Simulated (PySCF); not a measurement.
Several orderings of computed values.

Each SMILES stands for a single optimised conformer of the isolated species (atoms past krypton carry core potentials, spin–orbit coupling is left out). Electronic properties by PySCF.

The conformers computed, where there is a choice (atom-mapped SMILES and torsion angles):
- `[BH2:1]/[CH:2]=[CH:3]\[CH:4]=[CH2:5]`: C2–C3–C4–C5 180°

The conformers of `CO[C@@H]1C[C@H](F)C2(CCCC2)C1` aren't listed.

(1) Rank by smallest rotational constant, highest first (PBE0-D3(BJ)/def2-SVP).
A. `B[C@@H]1CC1=C`
B. `[H][Ge]([H])([SiH3])[SiH3]`
C. `[BH3-][n+]1ccccc1`
D. `B/C=C\C=C`

(2) Rank by HOMO energy, highest first (wB97X-D/def2-SVPD at PBE0-D3(BJ)/def2-SVP geometries).
A. `[BH3-][n+]1ccccc1`
B. `CO[C@@H]1C[C@H](F)C2(CCCC2)C1`
C. `[SiH3][CH2][Al]([Cl])[Cl]`
D. `[H][Zr+]1234([H])([H])<-[cH]5[cH]->1[cH]->2[c-]->3(C)[cH]->45`

(3) Rank by HOMO–LUMO gap, lowest first (wB97X-D/def2-SVPD at PBE0-D3(BJ)/def2-SVP geometries).
A. `[H][Zr+]1234([H])([H])<-[cH]5[cH]->1[cH]->2[c-]->3(C)[cH]->45`
B. `[SiH3][CH2][Al]([Cl])[Cl]`
C. `[BH3-][N+]1=CC=CC=C1`
D. `CO[C@@H]1C[C@H](F)C2(CCCC2)C1`

(4) Give the two extremes of that set in kcal/mol.

(5) Rank by static isotropic polarisability, highest first (wB97X-D/def2-SVPD at PBE0-D3(BJ)/def2-SVP geometries).
A. `[SiH3][CH2][Al]([Cl])[Cl]`
B. `[H][Zr+]1234([H])([H])<-[cH]5[cH]->1[cH]->2[c-]->3(C)[cH]->45`
C. `CO[C@@H]1C[C@H](F)C2(CCCC2)C1`
D. `[BH3-][n+]1ccccc1`

(6) By how much do the two ends of that ranking differ?

(7) Rank by lowest singlet excitation, lowest first (TDDFT wB97X-D/def2-SVPD at PBE0-D3(BJ)/def2-SVP geometries).
A. `C12(C[C@H](OC)C[C@@H]1F)CCCC2`
B. `[SiH3][CH2][Al]([Cl])[Cl]`
C. `[BH3-][n+]1ccccc1`
D. `[H][Zr+]1234([H])([H])<-[cH]5[cH]->1[cH]->2[c-]->3(C)[cH]->45`

Results:

(1) A (3.534 GHz), D (2.383 GHz), C (1.787 GHz), B (1.561 GHz).

(2) A (-9.14 eV), D (-9.29 eV), B (-9.40 eV), C (-10.65 eV).

(3) C (8.83 eV), A (9.37 eV), B (11.20 eV), D (11.63 eV).

(4) `[BH3-][n+]1ccccc1`: 204 kcal/mol; `CO[C@@H]1C[C@H](F)C2(CCCC2)C1`: 268 kcal/mol.

(5) C (115.9 au), B (111.1 au), A (89.7 au), D (83.7 au).

(6) By 32.2 au, between `CO[C@@H]1C[C@H](F)C2(CCCC2)C1` and `[BH3-][n+]1ccccc1`.

(7) D (4.22 eV), C (4.98 eV), B (6.64 eV), A (7.50 eV).

Wall time of the runs: PBE0-D3(BJ)/def2-SVP geometry optimisation (4 runs, 11 to 15 atoms), 19 to 35 s each on one thread; TDDFT wB97X-D/def2-SVPD (4 runs, 10 to 29 atoms), 68 s to 5.2 min each on 1 to 2 threads. They ran on various AMD EPYC, Arm Neoverse and Intel Xeon processors (where recorded). The times give a sense of scale, and aren't a controlled comparison. Some hosts were shared with other jobs, which can slow a run.
